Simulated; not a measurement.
Reaction (substitution at a C–O bond): `C[SiH2][AlH][CH2]O` + HCl → `C[SiH2][AlH][CH2]Cl` + H₂O

Isolated molecules relaxed with PBE0-D4/def2-TZVP; ΔE leaves out vibrations. CCSD(T)/CBS is the MP2 limit (def2-TZVPP, def2-QZVPP) plus CCSD(T) − MP2 in def2-TZVPP, frozen cores. This one scheme is used for every species. One conformer a species, not always the lowest. Close contacts that the SMILES don't draw, and that count in the energies: Cl···Al 2.46 Å in `C[SiH2][AlH][CH2]Cl`.

`C[SiH2][AlH][CH2]O`:

Z-matrix (Å, degrees):
```
C
Si 1 1.882
H 1 1.092 2 110.7
H 1 1.092 2 111.1 3 120.3
H 1 1.091 2 109.9 3 -118.8
Al 2 2.456 1 113.4 3 66.2
H 2 1.495 1 109.9 3 -59.0
H 2 1.498 1 109.2 3 -174.1
C 6 1.978 2 119.7 1 27.8
H 6 1.596 2 124.1 1 -153.9
O 9 1.426 6 109.8 2 -0.0
H 9 1.103 6 109.5 2 -122.7
H 9 1.103 6 109.1 2 122.4
H 11 0.960 9 109.0 6 179.4
```

HCl:

```xyz
2

Cl   -0.270    0.579    0.024
H     0.270   -0.579   -0.024
```

`C[SiH2][AlH][CH2]Cl`:

```xyz
13

C    -0.111   -1.965    0.395
Si   -1.043   -0.839   -0.796
Al   -0.290    1.484   -0.628
C     1.389    1.790    0.356
Cl    0.180    1.897    1.752
H     0.958   -1.966    0.171
H    -0.238   -1.625    1.426
H    -0.472   -2.993    0.327
H    -2.509   -0.943   -0.524
H    -0.854   -1.347   -2.190
H    -0.983    2.774   -1.237
H     1.902    2.749    0.333
H     2.071    0.985    0.615
```

H₂O:

Cartesian coordinates in Å:
```
O 0.244 -0.140 -0.269
H -0.343 -0.639 0.302
H 0.099 0.779 -0.032
```

```csv
species,MP2/def2-TZVPP energy (Eh)
`C[SiH2][AlH][CH2]O`,-687.54702
HCl,-460.30264
`C[SiH2][AlH][CH2]Cl`,-1071.55196
H₂O,-76.32349
```

Q: Work out ΔE.

A: ΔE = (-1071.55196) + (-76.32349) − (-687.54702) − (-460.30264) = -0.02579 Eh = -67.7 kJ/mol. CCSD(T)/CBS gives -65.9 kJ/mol.

Largest T1 diagnostic among the species: 0.011.

The D4 term adds −5.6 kJ/mol with B3LYP and −3.0 kJ/mol with PBE0; it sums over pairs of atoms, weighted by their polarisabilities, and B3LYP, whose exchange is more repulsive, gets the larger term. In def2-TZVPP, CCSD(T) changes the Hartree–Fock value by −14.8 kJ/mol (the triples alone add −4.3 kJ/mol) and MP2 changes it by −22.1 kJ/mol.

B3LYP here is the variant with VWN-RPA as its local correlation; programs differ in this.

Wall-clock times of runs on species here (2 to 14 atoms): CCSD(T)/def2-QZVPP single point (2 runs), 0.95 to 1.4 s each on 2 threads; PBE0-D4/def2-TZVP vibrational analysis (3 runs), 0.8 s to 3.6 min each on 2 to 4 threads; PBE0-D4/def2-TZVPP single point (4 runs), 0.2 to 5.5 s each on 2 to 4 threads; MP2/def2-QZVPP single point (2 runs), 32 to 45 s each on 4 threads; PBE0-D4/def2-TZVP relaxation (4 runs), 0.65 s to 2.4 min each on 2 to 4 threads; CCSD(T)/def2-TZVPP single point (4 runs), 0.25 s to 15 min each on 2 to 4 threads. They ran on Arm Neoverse V1 or Arm Neoverse V2 (where recorded). Some hosts were shared, so the times are rough. The program was a development build.
